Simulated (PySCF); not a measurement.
# Circular dichroism: `[SiH3][C@@H]1CC[Si@H]1[SiH2]Cl`, C3H11ClSi3

Cartesian coordinates in Å; atom numbers follow the order of the lines, from 1:
```xyz
18

Si   -1.384    2.039   -0.787
C    -0.473    0.383   -0.676
C    -1.366   -0.874   -0.577
C    -0.578   -1.692    0.460
Si    0.483   -0.156    0.907
Si    2.789   -0.283    0.899
Cl    3.520   -0.403   -0.986
H    -2.265    2.182    0.376
H    -0.401    3.125   -0.805
H    -2.196    2.088   -2.006
H     0.187    0.295   -1.544
H    -1.501   -1.385   -1.530
H    -2.355   -0.622   -0.192
H    -0.014   -2.496   -0.008
H    -1.197   -2.137    1.235
H    -0.018    0.499    2.131
H     3.329   -1.450    1.602
H     3.431    0.892    1.489
```

The calculation used TDDFT PBE0/def2-SVPD circular dichroism and optical rotation, one conformer, gas phase (PySCF 2.14.0). Geometry: GFN2-xTB.

The molecule is flexible and this is one conformer; a measurement averages over conformers.

Question: Assign R or S to each stereocentre.

Answer: C2 S, Si5 R.

Question: Which excitations and rotatory strengths does the calculation give?

Answer: Rotatory strengths R in 10⁻⁴⁰ esu² cm², velocity form and length form (origin at the centre of mass); f in length form.
| state | E (eV) | λ (nm) | f | R (velocity) | R (length) | main |
| --- | --- | --- | --- | --- | --- | --- |
| 1 | 5.66 | 219 | 0.020 | -22.4 | -20.7 | HOMO−1→LUMO 0.73, HOMO→LUMO 0.24 |
| 2 | 5.77 | 215 | 0.066 | -32.3 | -31.2 | HOMO→LUMO 0.72, HOMO−1→LUMO 0.25 |
| 3 | 6.13 | 202 | 0.005 | +19.9 | +19.4 | HOMO→LUMO+1 0.90 |
| 4 | 6.33 | 196 | 0.023 | +48.3 | +46.2 | HOMO−1→LUMO+1 0.56, HOMO−2→LUMO 0.33 |
| 5 | 6.47 | 192 | 0.037 | +21.5 | +20.1 | HOMO−2→LUMO 0.56, HOMO−1→LUMO+1 0.34 |
| 6 | 6.70 | 185 | 0.005 | +24.4 | +24.3 | HOMO−3→LUMO 0.88 |
| 7 | 7.00 | 177 | 0.010 | +10.4 | +10.0 | HOMO−2→LUMO+1 0.79, HOMO−4→LUMO 0.09 |
| 8 | 7.03 | 176 | 0.0003 | +0.7 | +1.8 | HOMO−4→LUMO 0.78 |
| 9 | 7.14 | 174 | 0.054 | +10.0 | +9.5 | HOMO→LUMO+2 0.85 |
| 10 | 7.26 | 171 | 0.036 | -30.2 | -27.2 | HOMO→LUMO+3 0.83 |
| 11 | 7.34 | 169 | 0.040 | +35.8 | +35.4 | HOMO−3→LUMO+1 0.46, HOMO−1→LUMO+2 0.32 |
| 12 | 7.39 | 168 | 0.009 | -10.5 | -11.1 | HOMO−1→LUMO+3 0.80 |

Among the states computed, the strongest CD band (largest |R|) is state 4. The largest dissymmetry factor in size, g = 4R/(D+G), with D and G the electric and magnetic dipole strengths, is +0.057 for state 6 (velocity form, f = 0.004), among bands with |R| over 0.5. The mirror image has the same energies and oscillator strengths and all R with the opposite sign.

Cost: the PySCF run behind this (18 atoms in its input) needed 2.6 min of wall time on one thread of Arm Neoverse V1, with a peak memory of 1.1 GiB. The host was shared with other jobs, which can slow a run.
